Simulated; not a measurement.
Fm3+, configuration [Hg] 5f11 6p5 6d1 (not the ground configuration). All-electron calculation, Dirac Kohn-Sham, PBEsol, spin-unpolarised, spherical densities, finite nucleus; open shells are shared between the two j in proportion to 2j + 1; Fermi nuclear charge, rms radius 5.89 fm (estimated from 0.836 A^(1/3) + 0.57 fm). Program: a radial shooting solver on a logarithmic mesh with Libxc functionals.

Unscreened Slater integrals over Kohn-Sham orbitals (cm^-1). Large and small components are both included.

| integral | value |
|---|---|
| F0(6d5/2,6d5/2) | 86445 |
| F2(6d5/2,6d5/2) | 46566 |
| F4(6d5/2,6d5/2) | 31207 |
| F0(6d5/2,6d3/2) | 88303 |
| F2(6d5/2,6d3/2) | 47443 |
| G2(6d5/2,6d3/2) | 47315 |
| G4(6d5/2,6d3/2) | 31714 |
| F0(6d5/2,5f7/2) | 106470 |
| F2(6d5/2,5f7/2) | 33828 |
| F4(6d5/2,5f7/2) | 17624 |
| G1(6d5/2,5f7/2) | 17120 |
| G3(6d5/2,5f7/2) | 13417 |
| G5(6d5/2,5f7/2) | 10268 |
| F0(6d5/2,5f5/2) | 106860 |
| F2(6d5/2,5f5/2) | 33002 |
| F4(6d5/2,5f5/2) | 16948 |
| G1(6d5/2,5f5/2) | 15666 |
| G3(6d5/2,5f5/2) | 12515 |
| G5(6d5/2,5f5/2) | 9638.5 |
| F0(6d3/2,6d3/2) | 90327 |
| F2(6d3/2,6d3/2) | 48584 |
| F0(6d3/2,5f7/2) | 110650 |
| F2(6d3/2,5f7/2) | 36788 |
| G3(6d3/2,5f7/2) | 15444 |
| G5(6d3/2,5f7/2) | 11735 |
| F0(6d3/2,5f5/2) | 111100 |
| F2(6d3/2,5f5/2) | 35942 |
| G1(6d3/2,5f5/2) | 18544 |
| G3(6d3/2,5f5/2) | 14454 |
| F0(5f7/2,5f7/2) | 187230 |
| F2(5f7/2,5f7/2) | 92904 |
| F4(5f7/2,5f7/2) | 60680 |
| F6(5f7/2,5f7/2) | 44567 |
| F0(5f7/2,5f5/2) | 189790 |
| F2(5f7/2,5f5/2) | 94225 |
| F4(5f7/2,5f5/2) | 61579 |
| G2(5f7/2,5f5/2) | 94064 |
| G4(5f7/2,5f5/2) | 61493 |
| G6(5f7/2,5f5/2) | 45184 |
| F0(5f5/2,5f5/2) | 192460 |
| F2(5f5/2,5f5/2) | 95680 |
| F4(5f5/2,5f5/2) | 62589 |

Timing: the calculation behind this took 0.21 s (wall time) on one thread (processor not recorded).
